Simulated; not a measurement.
Po16+, configuration [Xe] 4f14 (the NIST ground configuration).

Method: non-relativistic Kohn-Sham, PBE, spin-polarised, spherical densities, point nucleus; relativity is left out, which matters for an element this heavy; computed with a radial shooting solver on a logarithmic mesh with Libxc functionals.

Energy parts (hartree):
| part | energy |
|---|---|
| total | -20597.3703 |
| kinetic | 20593.3282 |
| electron-nucleus | -48160.5712 |
| Hartree | 7334.5190 |
| exchange-correlation | -364.6463 |

Orbitals (lengths in bohr, moments of r in powers of bohr):
1s: occ. 2; eigenvalue (hartree) -3065.159; <r> 0.01801; <r^4> 4.734e-07; <r^2> 0.0004336
2s: occ. 2; eigenvalue (hartree) -529.6819; <r> 0.07567; <r^4> 0.00007529; <r^2> 0.006708
2p: occ. 6; eigenvalue (hartree) -511.0511; <r> 0.06389; <r^4> 0.00004694; <r^2> 0.004938
3s: occ. 2; eigenvalue (hartree) -136.7650; <r> 0.1898; <r^4> 0.002499; <r^2> 0.04104
3p: occ. 6; eigenvalue (hartree) -127.8523; <r> 0.1805; <r^4> 0.002191; <r^2> 0.03763
3d: occ. 10; eigenvalue (hartree) -111.2331; <r> 0.1571; <r^4> 0.001431; <r^2> 0.02875
4s: occ. 2; eigenvalue (hartree) -40.15937; <r> 0.4117; <r^4> 0.05178; <r^2> 0.1906
4p: occ. 6; eigenvalue (hartree) -36.19609; <r> 0.4133; <r^4> 0.05450; <r^2> 0.1934
4d: occ. 10; eigenvalue (hartree) -28.86408; <r> 0.4144; <r^4> 0.06011; <r^2> 0.1973
4f: occ. 14; eigenvalue (hartree) -18.85968; <r> 0.4129; <r^4> 0.07274; <r^2> 0.2006
5s: occ. 2; eigenvalue (hartree) -15.77988; <r> 0.8418; <r^4> 0.8479; <r^2> 0.7875
5p: occ. 6; eigenvalue (hartree) -14.26727; <r> 0.8746; <r^4> 1.003; <r^2> 0.8525

The highest occupied level is 5p at -388.23 eV. The electron density at the nucleus is 4.264e+05 e/bohr^3. For comparison, the ionisation energy in NIST's Atomic Spectra Database is 416 eV (theoretical). In exact Kohn-Sham theory the highest level is minus the ionisation energy; the functional's error, spin-orbit coupling or QED terms that a run lacks, the filling of open shells and the uncertainty of a tabulated value can all part the two. Virial ratio -V/T = 2.00020. Summed over all electrons, <r^2> = 13.65 bohr^2, which gives a Langevin (diamagnetic) susceptibility term of -10.8 x 10^-6 cm^3/mol.

The calculation behind this took 0.19 s of wall time on one thread (processor not recorded).
